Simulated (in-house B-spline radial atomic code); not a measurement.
**Rf3+: [Xe] 4f14 5d10 5f14 6s2 6p5 7s1 9g1 (an excited or competing configuration)**

Computed with a radial B-spline atomic code at the basis-set limit: Dirac-Hartree-Fock, average of configuration, Fermi nucleus of rms radius 5.95324 fm.

Z_r = [3n² - l(l+1)]/(2<r>); Z_e = n√(-2ε); the last column is Slater's effective charge. Values are occupation-weighted means over j. An effective charge above Z reflects the relativistic contraction of the inner shells.

| shell | electrons | ε (eV) | <r> (bohr) | Z_r | Z_e | Slater |
| --- | --- | --- | --- | --- | --- | --- |
| 1s | 2 | -158110 | 0.01124 | 133.40 | 107.80 | 103.70 |
| 2s | 2 | -31271 | 0.04624 | 129.76 | 95.88 | 99.85 |
| 2p | 6 | -25479 | 0.04466 | 111.95 | 86.55 | 99.85 |
| 3s | 2 | -8321.9 | 0.1213 | 111.28 | 74.19 | 92.75 |
| 3p | 6 | -6713.5 | 0.1273 | 98.20 | 66.64 | 92.75 |
| 3d | 10 | -5244.5 | 0.1188 | 88.37 | 58.90 | 82.85 |
| 4s | 2 | -2350.7 | 0.2612 | 91.90 | 52.58 | 76.25 |
| 4p | 6 | -1813 | 0.2837 | 81.07 | 46.17 | 76.25 |
| 4d | 10 | -1264.1 | 0.2963 | 70.88 | 38.56 | 64.85 |
| 4f | 14 | -772.22 | 0.2849 | 63.18 | 30.14 | 53.45 |
| 5s | 2 | -608.44 | 0.5299 | 70.77 | 33.44 | 46.35 |
| 5p | 6 | -429.83 | 0.598 | 61.04 | 28.10 | 46.35 |
| 5d | 10 | -237.72 | 0.6931 | 49.78 | 20.90 | 32.85 |
| 6s | 2 | -131.86 | 1.143 | 47.24 | 18.68 | 14.70 |
| 6p | 5 | -84.453 | 1.393 | 38.04 | 14.95 | 14.70 |
| 5f | 14 | -69.963 | 0.915 | 34.43 | 11.34 | 21.45 |
| 7s | 1 | -39.511 | 2.616 | 28.10 | 11.93 | 6.05 |
| 9g | 1 | -2.7074 | 27.6 | 4.04 | 4.01 | - |

The least bound orbital is 9g7/2 at -2.707 eV, and it is also the most diffuse (<r> = 27.61 bohr). The part-filled 6p shell lies below the filled 5f shell in orbital energy.

Spin-orbit splittings of the orbital energies (j = l + 1/2 above j = l - 1/2 when positive): 2p 7198 eV, 3p 1725 eV, 3d 318.3 eV, 4p 481.4 eV, 4d 83.74 eV, 4f 23.51 eV, 5p 127.4 eV, 5d 19.14 eV, 6p 23.7 eV, 5f 3.179 eV, 9g -0.0006762 eV.

For the 1s electron the small component carries 17.1 % of the norm, the zero-frequency Breit interaction raises the level by 793.9 eV, self-energy by 590.1 eV, and vacuum polarisation lowers it by 179.7 eV.

The calculation behind this needed 4.8 s on one thread (processor not recorded).
